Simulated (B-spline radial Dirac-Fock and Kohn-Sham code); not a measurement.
**X-ray scattering factor of Pu⁶⁵⁺**

System: Pu⁶⁵⁺, configuration 1s2 2s2 2p6 3s2 3p6 3d10 4s1.

The run's input, task.json:

```json
{"items": [{
  "Z": 94,
  "q": 65,
  "cfg": [[1, 0, 2], [2, 0, 2], [2, 1, 6], [3, 0, 2], [3, 1, 6], [3, 2, 10], [4, 0, 1]],
  "A": 244,
  "rrms": 5.8948,
  "do": ["scatter"],
  "s": [0.0, 0.06, 0.07, 0.09, 0.11, 0.13, 0.16, 0.2, 0.25, 0.3, 0.37, 0.45, 0.55, 0.67, 0.82, 1.0, 1.22, 1.5, 1.83, 2.24, 2.73, 3.34, 4.09],
  "pz": [0, 0.1, 0.14, 0.2, 0.29, 0.42, 0.6, 0.86, 1.2, 1.8, 2.5, 3.6, 5.1, 7.4, 11.0, 15.0, 22.0, 31.0, 44.0, 63.0, 90.0],
  "hv_scatter": [1000, 2000, 8047.8, 17479.3, 20000, 100000, 200000, 500000]
}]}
```

Launch: `python xray_run.py task.json out`

Calculated with a radial finite-basis atomic code, using Dirac-Fock densities. f₀ is the Fourier transform of the spherical electron density, S the Waller-Hartree incoherent function, and s = sin θ/λ.

```
s (Å⁻¹)      f₀       S
      0  29.000   0.000
   0.06  28.987   0.013
   0.07  28.982   0.018
   0.09  28.970   0.030
   0.11  28.956   0.045
   0.13  28.938   0.063
   0.16  28.907   0.095
    0.2  28.854   0.148
   0.25  28.773   0.229
    0.3  28.674   0.328
   0.37  28.507   0.494
   0.45  28.275   0.719
   0.55  27.928   1.049
   0.67  27.433   1.506
   0.82  26.705   2.153
      1  25.695   3.006
   1.22  24.303   4.116
    1.5  22.370   5.578
   1.83  20.003   7.313
   2.24  17.135   9.408
   2.73  14.053  11.712
   3.34  10.947  14.173
   4.09   8.275  16.656
```

f₀ starts at the number of electrons, 29, and has fallen to half at s ≈ 2.66 Å⁻¹. The sum of ⟨r²⟩ over the electrons is 0.4961 bohr².
